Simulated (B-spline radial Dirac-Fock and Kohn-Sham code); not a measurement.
Model: ΔSCF Dirac-Fock with Breit, self-energy and vacuum polarisation, finite nucleus, configuration average. Program: a B-spline atomic structure program. Free atoms and ions in their tabulated ground configurations, energies from the vacuum level.

**Question.** Order these levels by binding energy, lowest first.
A. Rb⁵⁺ 3d3/2
B. Np 5d5/2
C. U 5d5/2
D. Ru²⁺ 4p3/2
E. Og 5f7/2
F. Tl⁵⁺ 5p3/2

**Answer.** D (75.02 eV), C (104.0 eV), B (109.9 eV), F (147.4 eV), E (158.9 eV), A (191.2 eV).

**Question.** Order these levels by binding energy, lowest first.
A. Fe⁺ 2p3/2
B. Rn⁵⁺ 4p3/2
C. Sc³⁺ 2p3/2
D. Au⁴⁺ 4p1/2
E. Hs⁺ 4f5/2
F. Lu³⁺ 4s

**Answer.** C (447.8 eV), F (549.0 eV), D (712.7 eV), A (731.8 eV), B (863.8 eV), E (881.3 eV).

Values without a named source are computed, but for edge energies of neutral atoms, which are taken from tables.
